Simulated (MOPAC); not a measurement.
MOPAC input (PM6) for SiF2 in a linear geometry. This is a local minimum in PM6, but the real molecule is bent, so the frequencies and thermochemistry below hold for the linear PM6 structure only:

```
PM6 FORCE THERMO(298,298) PRECISE LET GEO-OK AUX(PRECISION=9) THREADS=1
F2Si

Si   -0.00158232 1   -0.00132583 1   -0.05988884 1
F     1.29785489 1   -0.85477255 1   -0.07717240 1
F    -1.30112798 1    0.85205979 1   -0.04595588 1
```

From the last part of the output:

```
     F    3   2.523562   0.293606   2.816905

          HEAT OF FORMATION =    -148.116333 KCALS/MOLE

          ZERO POINT ENERGY       2.006 KCAL/MOL

           NORMAL COORDINATE ANALYSIS (Total motion = 1 Angstrom)

   Root No.       1         2         3         4

                 1 Piu     1 Piu     1 Sig     1 Siu

                  73.9      73.9     527.1     728.3

           1    0.0004    0.0000   -0.0000    0.4035
           2    0.4035    0.0002    0.0000   -0.0004
           3   -0.0002    0.4035    0.0000    0.0000
           4   -0.0003   -0.0000    0.5000   -0.2982
           5   -0.2983   -0.0002   -0.0005    0.0000
           6    0.0002   -0.2983    0.0000   -0.0000
           7   -0.0003   -0.0000   -0.5000   -0.2982
           8   -0.2982   -0.0002    0.0005    0.0006
           9    0.0002   -0.2982   -0.0000   -0.0000

           MASS-WEIGHTED COORDINATE ANALYSIS (NORMAL COORDINATES)

   Root No.       1         2         3         4

                 1 Piu     1 Piu     1 Sig     1 Siu

                  73.9      73.9     527.1     728.3

           1    0.0008    0.0000   -0.0000    0.7583
           2    0.7583    0.0004    0.0000   -0.0008
           3   -0.0004    0.7583   -0.0000    0.0000
           4   -0.0005   -0.0000    0.7071   -0.4610
           5   -0.4610   -0.0002   -0.0008    0.0000
           6    0.0002   -0.4610    0.0000   -0.0000
           7   -0.0005   -0.0000   -0.7071   -0.4610
           8   -0.4610   -0.0002    0.0008    0.0010
           9    0.0002   -0.4610   -0.0000   -0.0000

          DESCRIPTION OF VIBRATIONS

 VIBRATION          2    1Piu        ATOM PAIR     ENERGY CONTRIBUTION    RADIAL
 FREQUENCY            73.86         Si1 -- F 2         +50.0% ( 78.8%)      0.0%
 TRANSITION DIPOLE   1.2869         Si1 -- F 3         +50.0% ( 78.8%)      0.0%
 TRAVEL (Ang.)       0.2881
 REDUCED MASS       11.0014
 EFFECTIVE MASS     24.0071
 FORCE CONSTANT      0.0354

 VIBRATION          3    1Sig        ATOM PAIR     ENERGY CONTRIBUTION    RADIAL
 FREQUENCY           527.06         Si1 -- F 2         +50.0% ( 67.3%)    100.0%
 TRANSITION DIPOLE   0.0000         Si1 -- F 3         +50.0% ( 67.3%)    100.0%
 TRAVEL (Ang.)       0.1161
 REDUCED MASS        9.4992
 EFFECTIVE MASS     18.9984
 FORCE CONSTANT      1.5547

 VIBRATION          4    1Siu        ATOM PAIR     ENERGY CONTRIBUTION    RADIAL
 FREQUENCY           728.30         Si1 -- F 3         +50.0% ( 82.2%)    100.0%
 TRANSITION DIPOLE   6.5002         Si1 -- F 2         +50.0% ( 82.2%)    100.0%
 TRAVEL (Ang.)       0.0917
 REDUCED MASS       11.0014
 EFFECTIVE MASS     24.0071
 FORCE CONSTANT      3.4381

      SYMMETRY NUMBER FOR POINT-GROUP D*h =  2

          SYSTEM IS A GROUND STATE

 F2Si

          MOLECULE IS LINEAR

          THERE ARE  4 GENUINE VIBRATIONS IN THIS SYSTEM
          THIS THERMODYNAMICS CALCULATION IS LIMITED TO
          MOLECULES WHICH HAVE NO INTERNAL ROTATIONS

                    CALCULATED THERMODYNAMIC PROPERTIES
                                          *
   TEMP. (K)   PARTITION FUNCTION   H.O.F.    ENTHALPY  HEAT CAPACITY ENTROPY
                                   KCAL/MOL   CAL/MOLE    CAL/K/MOL  CAL/K/MOL

 298.00  VIB.     0.1243D+02                  1177.8373     5.8974     8.9605
         ROT.     0.5642D+03                   592.1869     1.9872    14.5771
         INT.     0.7014D+04                  1770.0241     7.8846    23.5376
         TRA.     0.5193D+27                  1480.4672     4.9680    38.4809
         TOT.                     -148.116    3250.4913    12.8526    62.0185

   *: NOTE: HEATS OF FORMATION ARE RELATIVE TO THE
            ELEMENTS IN THEIR STANDARD STATE AT 298K
              (=  Standard Enthalpy of Formation).

            Hvib:  Zero-point energy is not included.
                   frequencies of less than zero cm-1 are not included.
            Hrot = (3/2)RT
            Htra = (3/2)RT + pV = (5/2)RT

            Heat capacity is Cp, not Cv

          For more information, see: HTTP://OpenMOPAC.net/Manual/thermochemistry.html

           FORCE CONSTANT IN CARTESIAN COORDINATES (Millidynes/A)

    ATOM   CHEMICAL       X               Y               Z
   NUMBER   SYMBOL  FORCE CONSTANT  FORCE CONSTANT  FORCE CONSTANT

      1      Si        5.046774        0.051915        0.051909
      2       F        2.816433        0.013147        0.013143
      3       F        2.816433        0.013147        0.013143

 **********************
 *                    *
 * JOB ENDED NORMALLY *
 *                    *
 **********************

 == MOPAC DONE ==
```
